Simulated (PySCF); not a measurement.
A side-by-side comparison of computed properties.

First species: C5H14NPSi.
SMILES: `[SiH3]N=[P@@](C)(C=C)CC`

Second species: C3H5F3O2S.
InChI=1S/C3H5F3O2S/c1-2-9(7,8)3(4,5)6/h2H2,1H3

Levels: PBE0/pcSseg-1 for dipole moment, HOMO energy, LUMO energy and HOMO–LUMO gap; GFN2-xTB for rotational constant A and rotational constant C. Geometries: GFN2-xTB. Each structure is a single optimised conformer of the isolated species, non-relativistic unless stated; the electronic structure was computed with PySCF and density fitting.

The conformers computed, where there is a choice (atom-mapped SMILES and torsion angles):
- `[CH2:1]=[CH:2][P@@:3]([CH3:4])([CH2:5][CH3:6])=[N:7][SiH3:8]`: C1–C2–P3–C4 150°, C2–P3–C5–C6 -55°
- `[CH3:1][CH2:2][S:3](=[O:4])(=[O:5])[C:6]([F:7])([F:8])[F:9]`: C1–C2–S3–O4 178°, C2–S3–C6–F7 74°

Values for the first species:

```
Dipole moment         : 4.24 D
HOMO energy           : -6.59 eV
LUMO energy           : -0.74 eV
HOMO–LUMO gap         : 5.85 eV
Rotational constant A : 1.983 GHz
Rotational constant C : 0.823 GHz
```

(1) Estimate the same properties for the second species, and the change in each.

Answers

(1) 
| property | first | second | second less first |
| --- | --- | --- | --- |
| dipole moment | 4.24 D | 4.09 D | -0.15 D |
| HOMO energy | -6.59 eV | -8.95 eV | -2.36 eV |
| LUMO energy | -0.74 eV | 0.30 eV | +1.04 eV |
| HOMO–LUMO gap | 5.85 eV | 9.25 eV | +3.40 eV |
| rotational constant A | 1.983 GHz | 1.835 GHz | -0.148 GHz |
| rotational constant C | 0.823 GHz | 1.104 GHz | +0.281 GHz |

On the first: The dipole matches unit charges of opposite sign 0.88 Å apart (1 e·Å = 4.8032 D).

On the second: In atomic units the dipole is 1.61 e·bohr (1 au = 2.5417 D). A dipole of 4.09 D is allowed in C1, and pure rotational transitions are dipole-allowed.

Of two timed runs behind this (PBE0/pcSseg-1 NMR shielding; inputs of 14 to 22 atoms), the shorter took 28 s of wall time and the longer 57 s, on one thread of Arm Neoverse V1 (where recorded). Some hosts were shared with other jobs.
